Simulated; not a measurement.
Values are calculated unless marked as measured or tabulated.
The lead ion Pb11+, 71 electrons, occupied as [Xe] 4f13 5d4 (not the ground configuration).

Code: a radial shooting solver on a logarithmic mesh with Libxc functionals. Model: scalar-relativistic Kohn-Sham, LDA (Slater exchange, Perdew-Wang correlation), spin-polarised, spherical densities, finite nucleus; open shells are filled with parallel spins first (spin-orbit coupling, left out, can overturn this in heavy ions); Fermi nuclear charge, rms radius 5.5012 fm.

Energy parts (eV):
part                       energy
total                  -566663.24
kinetic                 640004.11
electron-nucleus      -1399933.65
Hartree                 203255.40
exchange-correlation     -9989.11

Orbitals (lengths in bohr, moments of r in powers of bohr; r(max) is where P^2 peaks):
\begin{tabular}{lrrrr}
orbital & occ. & eigenvalue (eV) & <r> & r(max) \\ \hline
1s up & 1 & -88218.09 & 0.01607 & 0.009856 \\
1s down & 1 & -88218.07 & 0.01607 & 0.009856 \\
2s up & 1 & -15958.49 & 0.06766 & 0.05721 \\
2s down & 1 & -15957.82 & 0.06766 & 0.05721 \\
2p up & 3 & -13730.96 & 0.06145 & 0.04762 \\
2p down & 3 & -13730.39 & 0.06145 & 0.04762 \\
3s up & 1 & -3994.011 & 0.1747 & 0.1613 \\
3s down & 1 & -3992.785 & 0.1747 & 0.1613 \\
3p up & 3 & -3354.948 & 0.1765 & 0.1614 \\
3p down & 3 & -3353.688 & 0.1765 & 0.1614 \\
3d up & 5 & -2700.455 & 0.1599 & 0.1314 \\
3d down & 5 & -2699.256 & 0.1599 & 0.1314 \\
4s up & 1 & -1064.745 & 0.3833 & 0.3619 \\
4s down & 1 & -1062.717 & 0.3833 & 0.3619 \\
4p up & 3 & -854.1389 & 0.4083 & 0.3816 \\
4p down & 3 & -852.1674 & 0.4083 & 0.3816 \\
4d up & 5 & -610.1769 & 0.4276 & 0.3869 \\
4d down & 5 & -608.1385 & 0.4275 & 0.3869 \\
4f up & 7 & -340.9068 & 0.4425 & 0.3457 \\
4f down & 6 & -338.6771 & 0.4418 & 0.3458 \\
5s up & 1 & -336.0162 & 0.8198 & 0.7735 \\
5s down & 1 & -332.1412 & 0.8177 & 0.7716 \\
5p up & 3 & -272.6621 & 0.9101 & 0.8524 \\
5p down & 3 & -268.4367 & 0.9085 & 0.8502 \\
5d up & 4 & -197.1048 & 1.059 & 0.9755 \\
5d down & 0 & -192.7239 & 1.061 & 0.9736 \\
\end{tabular}

The highest occupied level is 5d up at -197.10 eV. Spin moment in Bohr magnetons: 5. Summed over all electrons, <r^2> = 19.30 bohr^2, which gives a Langevin (diamagnetic) susceptibility term of -15.3 x 10^-6 cm^3/mol. The electron density at the nucleus is 2.943e+06 e/bohr^3 (large components only).

Time and hardware: the calculation behind this needed 0.27 s of wall time on one thread (processor not recorded).
